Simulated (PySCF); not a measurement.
**`O=C[C@H]1CCC[Si@@H]1F`, C5H9FOSi**

Geometry:
```tsv
atom	x (Å)	y (Å)	z (Å)
O1	-1.613	-1.986	-0.549
C2	-1.880	-0.955	0.011
C3	-0.919	-0.054	0.687
C4	0.428	-0.734	0.975
C5	1.304	-0.643	-0.272
C6	1.310	0.814	-0.752
Si7	-0.473	1.399	-0.495
F8	-0.548	2.778	0.353
H9	-2.924	-0.578	0.032
H10	-1.386	0.331	1.595
H11	0.918	-0.223	1.806
H12	0.270	-1.777	1.254
H13	2.316	-0.996	-0.065
H14	0.875	-1.280	-1.047
H15	1.992	1.406	-0.137
H16	1.669	0.883	-1.777
H17	-1.346	1.629	-1.629
```

Method used: TDDFT CAM-B3LYP/def2-SVPD circular dichroism and optical rotation, one conformer, gas phase (PySCF). Geometry: GFN2-xTB.

The molecule is flexible and this is one conformer; a measurement averages over conformers.

(1) Draw the ECD and absorption spectra from the lowest 16 states, each a Gaussian of half-width 0.3 eV at 1/e height.

## Answers

(1) 
```
E (eV)  λ (nm)  Δε (L mol⁻¹ cm⁻¹)  ε (L mol⁻¹ cm⁻¹)
  3.94     315              +0.26              1.88
  4.09     303              +1.06              7.75
  4.24     293              +2.65              19.4
  4.39     283              +4.02              29.4
  4.54     273              +3.70              27.1
  4.69     265              +2.07              15.1
  4.84     256              +0.70              5.11
  4.99     249              +0.14              1.05
  5.14     241              +0.02             0.131
  5.29     235               0.00                 0
  5.44     228               0.00                 0
  5.59     222               0.00                 0
  5.74     216               0.00                 0
  5.89     211               0.00                 0
  6.04     205               0.00                 0
  6.19     200               0.00             0.766
  6.34     196              -0.06              10.7
  6.49     191              -0.50              95.7
  6.64     187              -2.83               543
  6.79     183              -9.98              1930
  6.94     179             -21.31              4300
  7.09     175             -26.30              6150
  7.24     171             -15.45              6210
  7.39     168              +2.48              5540
  7.54     165             +12.01              5200
  7.69     161             +12.26              4750
  7.84     158             +12.21              4050
  7.99     155             +15.77              3690
  8.14     152             +21.56              4290
  8.29     150             +25.84              5940
  8.44     147             +19.54              7640
  8.59     144              -2.02              8220
```
Δε uses R in velocity form, ε uses f in length form. Only the states computed contribute, so the short-wavelength end is incomplete.

Cost: the PySCF run behind this (17 atoms in its input) took 2.5 min of wall time on one thread of Arm Neoverse V1, with a peak memory of 1.1 GiB. The host was shared with other jobs, which can slow a run.
